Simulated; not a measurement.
The neptunium ion Np29+, configuration [Kr] 4d10 4f14 5s2 5p2.

All-electron calculation, scalar-relativistic Kohn-Sham, exchange-only LDA, spin-polarised, spherical densities, point nucleus; open shells are filled with parallel spins first (spin-orbit coupling, left out, can overturn this in heavy ions). Program: a radial shooting solver on a logarithmic mesh with Libxc functionals.

Energy parts (hartree):
total: -28382.3823
kinetic: 33642.7216
electron-nucleus: -70157.9885
Hartree: 8560.2680
exchange: -427.3833

Orbitals (lengths in bohr, moments of r in powers of bohr; r(90%) holds 90 % of the orbital's charge):
| orbital | occ. | eigenvalue (hartree) | <r> | r(90%) | <r^2> |
|---|---|---|---|---|---|
| 1s up | 1 | -4408.545 | 0.01342 | 0.0249 | 0.0002535 |
| 1s down | 1 | -4408.517 | 0.01342 | 0.0249 | 0.0002535 |
| 2s up | 1 | -851.9357 | 0.05635 | 0.0881 | 0.003782 |
| 2s down | 1 | -851.9193 | 0.05635 | 0.0881 | 0.003782 |
| 2p up | 3 | -709.9986 | 0.05268 | 0.0862 | 0.003404 |
| 2p down | 3 | -709.9768 | 0.05268 | 0.0862 | 0.003404 |
| 3s up | 1 | -237.4186 | 0.1453 | 0.213 | 0.02419 |
| 3s down | 1 | -237.4005 | 0.1453 | 0.213 | 0.02419 |
| 3p up | 3 | -198.1202 | 0.1498 | 0.224 | 0.02605 |
| 3p down | 3 | -198.1008 | 0.1498 | 0.224 | 0.02605 |
| 3d up | 5 | -164.7941 | 0.1362 | 0.211 | 0.02167 |
| 3d down | 5 | -164.7755 | 0.1362 | 0.211 | 0.02167 |
| 4s up | 1 | -81.63056 | 0.3126 | 0.446 | 0.1101 |
| 4s down | 1 | -81.59946 | 0.3125 | 0.446 | 0.1101 |
| 4p up | 3 | -68.68091 | 0.3362 | 0.484 | 0.1282 |
| 4p down | 3 | -68.64517 | 0.3360 | 0.484 | 0.1280 |
| 4d up | 5 | -55.94718 | 0.3463 | 0.510 | 0.1376 |
| 4d down | 5 | -55.90609 | 0.3459 | 0.510 | 0.1373 |
| 4f up | 7 | -42.58766 | 0.3362 | 0.515 | 0.1309 |
| 4f down | 7 | -42.54467 | 0.3356 | 0.514 | 0.1304 |
| 5s up | 1 | -37.88348 | 0.6064 | 0.845 | 0.4092 |
| 5s down | 1 | -37.68679 | 0.6051 | 0.844 | 0.4077 |
| 5p up | 2 | -33.21562 | 0.6578 | 0.919 | 0.4828 |
| 5p down | 0 | -32.99915 | 0.6569 | 0.919 | 0.4817 |
| 5d up | 0 | -28.23799 | 0.7076 | 0.999 | 0.5623 |
| 5d down | 0 | -28.01587 | 0.7073 | 0.999 | 0.5621 |
| 6s up | 0 | -22.08237 | 1.006 | 1.38 | 1.125 |
| 6s down | 0 | -21.93192 | 1.010 | 1.39 | 1.133 |

The highest occupied level is 5p up at -903.84 eV. The density falls to 0.001 e/bohr^3 at r = 1.41 bohr. Summed over all electrons, <r^2> = 6.425 bohr^2, which gives a Langevin (diamagnetic) susceptibility term of -5.09 x 10^-6 cm^3/mol.

Run time: the run behind this needed 0.29 s (wall time) on one thread (processor not recorded).
